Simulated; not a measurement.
Results of a calculation; reference values are marked as such.
Valence configurations of the protactinium ion Pa+ (all share [Rn]). Code: a radial shooting solver on a logarithmic mesh with Libxc functionals. Model: Dirac Kohn-Sham, PBE, spin-unpolarised, spherical densities, finite nucleus; open shells are shared between the two j in proportion to 2j + 1; Fermi nuclear charge, rms radius 5.6995 fm. Energies are relative to 5f2 7s2; eigenvalues in eV.

| valence | E (eV) | e(5f5/2) | e(5f7/2) | e(6d3/2) | e(6d5/2) | e(7p1/2) |
|---|---|---|---|---|---|---|
| 5f2 7s2 | 0.000 | -9.798 | -9.077 | - | - | - |
| 5f3 7s1 | 1.690 | -6.049 | -5.422 | - | - | - |
| 5f1 6d1 7s2 | 1.751 | -12.929 | -12.129 | -10.087 | -9.405 | - |
| 5f2 7s1.5 7p0.5 | 1.979 | -10.416 | -9.692 | - | - | -6.771 |
| 5f1.5 7s2 7p0.5 | 2.326 | -12.638 | -11.868 | - | - | -7.179 |
| 5f1 6d2 7s1 | 2.482 | -11.529 | -10.741 | -9.175 | -8.535 | - |
| 5f2 6d2 | 2.591 | -7.407 | -6.710 | -7.368 | -6.853 | - |
| 5f2 7s1 7p1 | 3.980 | -11.021 | -10.294 | - | - | -7.089 |
| 5f1 7s2 7p1 | 5.775 | -15.626 | -14.809 | - | - | -7.884 |
| 5f0.5 6d0.5 7s2 7p1 | 7.880 | -17.355 | -16.499 | -12.565 | -11.762 | -8.037 |

NIST lists [Rn] 5f2 7s2 as the ground configuration; this level of theory agrees among the configurations tried. The energies are those of spherical spin-averaged densities, not of single terms.

Time and hardware: 10 timed runs behind this took 0.24 to 0.3 s of wall time each (median 0.28 s), on one thread (processor not recorded).
